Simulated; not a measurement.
Pt LIV, configuration [Ar] 3d7. All-electron calculation, Dirac Kohn-Sham, PBEsol, spin-unpolarised, spherical densities, point nucleus; open shells fill j = l - 1/2 first. Program: a radial shooting solver on a logarithmic mesh with Libxc functionals.

Radial electron density D(r) = 4 pi r^2 rho(r):

r (bohr),D(r) (e/bohr)
0.001029,10.45
0.00116,12.47
0.001308,14.84
0.001463,17.41
0.00165,20.60
0.00186,24.28
0.002097,28.49
0.002346,32.94
0.002645,38.29
0.002982,44.24
0.003362,50.78
0.003761,57.36
0.00424,64.83
0.004781,72.60
0.00539,80.45
0.006029,87.62
0.006798,94.83
0.007665,101.2
0.008642,106.4
0.009744,110.0
0.0109,111.7
0.01229,111.7
0.01385,110.0
0.01562,106.9
0.01747,103.5
0.0197,100.1
0.02221,98.16
0.02504,98.71
0.02801,102.1
0.03158,108.8
0.03561,117.8
0.04015,127.4
0.04491,134.8
0.05063,138.6
0.05709,136.6
0.06437,128.4
0.072,117.0
0.08118,104.1
0.09153,94.36
0.1032,90.76
0.1164,93.36
0.1301,98.56
0.1467,102.2
0.1654,98.94
0.1865,86.84
0.2086,69.10
0.2352,47.55
0.2652,28.24
0.2991,14.25
0.3345,6.403
0.3771,2.245
0.4252,0.6320
0.4794,0.1392
0.5363,0.02648
0.6046,0.003332
0.6817,0.0002984

D(r) has 3 maxima, at r = 0.0116, 0.0519, 0.149 bohr, and minima at 0.0231, 0.104 bohr, inside which lie 2.05, 11.31 electrons.

The run behind this took 0.11 s of wall time on one thread (processor not recorded).
